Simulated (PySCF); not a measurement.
One molecule, one basis, several functionals.

Species: C2H10BP.
Atom-mapped SMILES: `[BH3-:1][PH+:2]([CH3:3])[CH3:4]` (hydrogens: H5, H6, H7 on B1; H8 on P2; H9, H10, H11 on C3; H12, H13, H14 on C4)

PySCF, pcSseg-2 basis, density fitting, gas phase, PBE0-D3(BJ)/def2-SVP geometry. One functional is left out:

| functional | exact exchange (%) | HOMO energy (eV) | LUMO energy (eV) | dipole moment (D) |
| --- | --- | --- | --- | --- |
| B97-D | 0 | -6.84 | -0.52 | 4.908 |
| BLYP | 0 | -6.77 | -0.62 | 4.863 |
| BP86 | 0 | -6.95 | -0.54 | 4.868 |
| LDA | 0 | -6.91 | -0.75 | 4.830 |
| OPBE | 0 | -6.78 | -0.54 | 4.881 |
| PBE | 0 | -6.85 | -0.64 | 4.855 |
| B3LYP | 20 | -7.96 | -0.21 | 4.976 |
| PBE0 | 25 | -8.15 | 0.07 | 5.000 |

**Question.** Predict the row of mPW1PW91 (25 % exact exchange) by straight lines through the other rows, and check it.

**Answer.** 
```csv
property,line,computed,computed − line,"PBE0 (25 %), for comparison"
HOMO energy (eV),-8.18,-8.18,0.00,-8.15
LUMO energy (eV),0.00,0.06,+0.06,0.07
dipole moment (D),5.001,5.006,+0.005,5.000
```

**Question.** Which of these properties follows the share of exact exchange most closely, and which least?

**Answer.** Most closely the HOMO energy, least the dipole moment; the correlations over the tabulated rows are HOMO energy -0.994, LUMO energy 0.948, dipole moment 0.931. The HOMO energy moves by -0.533 eV for every 10 %. Functionals with the same share still differ in their other parts: at 0 % BLYP and BP86 differ by 0.18 eV in it.

Time and hardware: 9 timed runs behind this (inputs of 14 atoms) needed 32 to 46 s of wall time each (median 44 s), on one thread of Arm Neoverse V1. For example: PBE0/pcSseg-2 NMR shielding, 32 s; mPW1PW91/pcSseg-2 NMR shielding, 32 s; LDA/pcSseg-2 NMR shielding, 38 s; BLYP/pcSseg-2 NMR shielding, 45 s; B97-D/pcSseg-2 NMR shielding, 46 s; OPBE/pcSseg-2 NMR shielding, 46 s. This isn't a like-for-like benchmark. The hosts were shared, so the times are rough.
